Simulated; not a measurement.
All-electron atom: neutral livermorium in [Rn] 5f14 6d10 7s2 7p4 (a chosen configuration; the ground configuration is not known).

Calculated with a radial shooting solver on a logarithmic mesh with Libxc functionals: scalar-relativistic Kohn-Sham, LDA (Slater exchange, Perdew-Zunger correlation), spin-polarised, spherical densities, point nucleus; open shells are filled with parallel spins first (spin-orbit coupling, left out, can overturn this in heavy ions).

Energy parts (hartree):
total: -51881.0490
kinetic: 73304.3869
electron-nucleus: -142597.4590
Hartree: 18121.7179
exchange-correlation: -709.6948

Orbitals (lengths in bohr, moments of r in powers of bohr; <r^-3> diverges for s and p1/2):
| orbital | occ. | eigenvalue (hartree) | <r^-3> | <r^4> |
|---|---|---|---|---|
| 1s up | 1 | -7881.884 | - | 4.731e-08 |
| 1s down | 1 | -7881.883 | - | 4.731e-08 |
| 2s up | 1 | -1636.561 | - | 5.605e-06 |
| 2s down | 1 | -1636.561 | - | 5.605e-06 |
| 2p up | 3 | -1179.495 | 138800 | 7.710e-06 |
| 2p down | 3 | -1179.495 | 138800 | 7.710e-06 |
| 3s up | 1 | -442.2724 | - | 0.0002034 |
| 3s down | 1 | -442.2720 | - | 0.0002034 |
| 3p up | 3 | -321.3581 | 37140 | 0.0003332 |
| 3p down | 3 | -321.3577 | 37140 | 0.0003332 |
| 3d up | 5 | -256.5844 | 3060 | 0.0002729 |
| 3d down | 5 | -256.5840 | 3060 | 0.0002729 |
| 4s up | 1 | -128.9217 | - | 0.003792 |
| 4s down | 1 | -128.9211 | - | 0.003792 |
| 4p up | 3 | -90.02192 | 10950 | 0.006687 |
| 4p down | 3 | -90.02137 | 10950 | 0.006687 |
| 4d up | 5 | -65.43976 | 854.9 | 0.008162 |
| 4d down | 5 | -65.43920 | 854.9 | 0.008162 |
| 4f up | 7 | -43.30021 | 200.7 | 0.007240 |
| 4f down | 7 | -43.29967 | 200.7 | 0.007240 |
| 5s up | 1 | -34.99025 | - | 0.05314 |
| 5s down | 1 | -34.98932 | - | 0.05314 |
| 5p up | 3 | -21.92518 | 3233 | 0.1040 |
| 5p down | 3 | -21.92422 | 3233 | 0.1040 |
| 5d up | 5 | -12.83451 | 225.6 | 0.1740 |
| 5d down | 5 | -12.83333 | 225.6 | 0.1740 |
| 6s up | 1 | -7.16034 | - | 0.8318 |
| 6s down | 1 | -7.15803 | - | 0.8316 |
| 5f up | 7 | -4.61509 | 40.62 | 0.3614 |
| 5f down | 7 | -4.61357 | 40.62 | 0.3613 |
| 6p up | 3 | -3.47031 | 716.6 | 2.160 |
| 6p down | 3 | -3.46756 | 717.0 | 2.153 |
| 6d up | 5 | -0.97371 | 33.44 | 8.162 |
| 6d down | 5 | -0.96540 | 33.76 | 7.944 |
| 7s up | 1 | -0.82620 | - | 26.50 |
| 7s down | 1 | -0.80477 | - | 25.87 |
| 7p up | 3 | -0.21093 | 66.05 | 177.5 |
| 7p down | 1 | -0.18068 | 65.28 | 197.9 |

The highest occupied level is 7p down at -4.917 eV. Spin moment in Bohr magnetons: 2. Summed over all electrons, <r^2> = 96.51 bohr^2, which gives a Langevin (diamagnetic) susceptibility term of -76.4 x 10^-6 cm^3/mol. The density falls to 0.001 e/bohr^3 at r = 4.90 bohr.

Time and hardware: the calculation behind this took 0.49 s of wall time on one thread (processor not recorded).
